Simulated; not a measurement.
All-electron atom: Cf XV in [Hg] 5f3 6p1.

Calculated with a radial shooting solver on a logarithmic mesh with Libxc functionals: scalar-relativistic Kohn-Sham, BLYP, spin-polarised, spherical densities, finite nucleus; open shells are filled with parallel spins first (spin-orbit coupling, left out, can overturn this in heavy ions); Fermi nuclear charge, rms radius 5.84 fm (estimated from 0.836 A^(1/3) + 0.57 fm).

Energy parts (eV):
part                       energy
total                  -894144.58
kinetic                1081205.25
electron-nucleus      -2268458.12
Hartree                 307284.39
exchange-correlation    -14176.09

Orbitals (lengths in bohr, moments of r in powers of bohr; <r^-3> diverges for s and p1/2):
orbital	occ.	eigenvalue (eV)	<r^2>	<r^-3>	<1/r>
1s up	1	-135760.8	0.0002179	-	138.0
1s down	1	-135760.8	0.0002179	-	138.0
2s up	1	-26234.44	0.003227	-	32.58
2s down	1	-26234.38	0.003227	-	32.58
2p up	3	-21334.87	0.002991	62460	26.21
2p down	3	-21334.79	0.002991	62460	26.21
3s up	1	-6953.352	0.02069	-	11.94
3s down	1	-6952.681	0.02069	-	11.94
3p up	3	-5612.780	0.02278	15540	10.17
3p down	3	-5612.068	0.02278	15540	10.17
3d up	5	-4558.720	0.01908	1623	9.356
3d down	5	-4558.148	0.01908	1623	9.356
4s up	1	-2027.208	0.09406	-	5.234
4s down	1	-2026.738	0.09407	-	5.233
4p up	3	-1589.842	0.1117	4234	4.525
4p down	3	-1589.429	0.1117	4233	4.525
4d up	5	-1188.432	0.1208	408.6	4.086
4d down	5	-1187.968	0.1207	408.5	4.086
4f up	7	-777.9741	0.1151	93.91	3.750
4f down	7	-777.2889	0.1150	93.91	3.751
5s up	1	-658.7840	0.3818	-	2.429
5s down	1	-656.6558	0.3807	-	2.434
5p up	3	-517.1209	0.4825	1111	2.089
5p down	3	-514.5077	0.4808	1117	2.094
5d up	5	-377.1531	0.6212	94.05	1.792
5d down	5	-374.1256	0.6184	94.72	1.797
6s up	1	-279.6858	1.415	-	1.199
6s down	1	-276.1075	1.421	-	1.197
5f up	3	-241.9115	0.9116	15.74	1.434
5f down	0	-238.5010	0.9096	15.87	1.438
6p up	1	-232.6713	1.816	318.3	1.041
6p down	0	-229.4225	1.836	313.6	1.035

The highest occupied level is 6p up at -232.67 eV. The configuration is held as typed, so some empty levels lie below it. The density falls to 0.001 e/bohr^3 at r = 2.33 bohr.

Cost: the run behind this needed 0.25 s on one thread (processor not recorded).
